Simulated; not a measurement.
Problem. Coulomb parameter of the 4f shell of the ytterbium ion Yb2+ in the model configuration [Xe] 4f12.5 5d1.5, as a second difference U = [E(n + 1) + E(n - 1) - 2 E(n)] / (1)^2 with all orbitals relaxed. "Bare": the charge of the atom changes with n. "Screened": the 5d shell takes up the change at fixed total charge, which measures U(4f,4f) + U(5d,5d) - 2 U(4f,5d). Method: scalar-relativistic Kohn-Sham, r2SCAN, spin-unpolarised, spherical densities, finite nucleus; meta-GGA in the generalised Kohn-Sham scheme; Fermi nuclear charge, rms radius 5.3108 fm; computed with a radial shooting solver on a logarithmic mesh with Libxc functionals. Estimate both.

Solution. U(bare) = 18.393 eV, U(screened by 5d) = 5.692 eV, against the Slater integral F0(4f,4f) = 35.335 eV with frozen orbitals.

Cost: 5 timed runs behind this took 0.11 to 0.14 s of wall time each (median 0.13 s), on one thread (processor not recorded).
